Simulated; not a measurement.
Input (RI-MP2/def2-QZVPPD):
A basis named .json is the Basis Set Exchange file of that set.

Input:
```yaml
crystal:
  periodic: [false, false, false]
  atoms:
    - {symbol: Sn, position_ang: [0.00000000, -0.00000000, -0.00000000]}
    - {symbol: F, position_ang: [-1.55442281, -1.00239212, 0.08359758]}
    - {symbol: F, position_ang: [-0.03709134, 1.70788861, -0.71396746]}
    - {symbol: F, position_ang: [1.59151415, -0.70549649, 0.63036988]}
basis:
  gaussian:
    orbitals: def2-QZVPPD.json
    fitting: {mean_field: def2-universal-jkfit, correlation: def2-QZVPPD-RIFIT.json}
magnetization: {spin_polarized: true, initial_magnetization: 1}
correlation: {method: mp2, electrons: outside_noble_gas}
```

End of the output:

```
integrals: 0.40 GiB planned
449 factors; integrals over basis functions are off by at most 1.4e0 eV
mean field: 0.91 GiB planned
mean field evaluation 1: about -13924.1622 eV, gradient 3.5e1 eV
mean field evaluation 2: about -13926.0779 eV, gradient 2.7e1 eV
mean field evaluation 4: about -13927.8779 eV, gradient 4.3e-1 eV
mean field evaluation 8: about -13927.0468 eV, gradient 7.1e0 eV
mean field evaluation 16: about -13927.8802 eV, gradient 9.8e-7 eV
mean field -13927.88018950 eV, -511.8401563078 hartree, gradient 9.8e-7 eV, S^2 0.760625; 2 other end points of the search recorded, 0 dependent functions left out
12 core orbitals not correlated, not the lowest: weight in the atoms' cores, before any rotation towards them, 0.839 or more for the frozen orbitals, at most 0.154 for the correlated occupied ones
763 factors; their error is unknown
reference -13927.88018950 eV, -511.8401563078 hartree; 13, 12 occupied and 261, 262 virtual orbitals, 763 factors
second order -25.54723385 eV of doubles, -0.00000000 eV of singles
Total energy: -13953.42742335 eV, -512.7789998352 hartree
```

This state (charge 0, doublet) is run at the relaxed geometry of the species with charge 1 and multiplicity 1.
